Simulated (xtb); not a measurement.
F$_{2}$Zn (SMILES [F][Zn][F]), singlet, from a rough starting geometry (GFN-xTB shapes and energies of metal compounds can be far from the true ones).

Input for xtb:
```
$ xtb mol.xyz --gfn 2 --opt vtight --json

# file mol.xyz
3

Zn    -0.01878943     0.05720925     0.03400275
F     -0.28409077     1.23254594    -1.09367482
F      0.20391086    -1.27842746     1.10221795
```

Question: What does this run give for the HOMO-LUMO gap, total energy at the end of the optimisation, dipole moment?

Answer: 
| Quantity | Value |
|---|---|
| HOMO-LUMO gap | 3.22 eV |
| total energy at the end of the optimisation | -10.045534 Ha |
| dipole moment | 3.28 D |

The optimisation ends at a bent molecule, which is why it has a dipole. This is a miss of GFN2-xTB: the real gas-phase ZnF$_{2}$ molecule is linear and has no dipole moment.
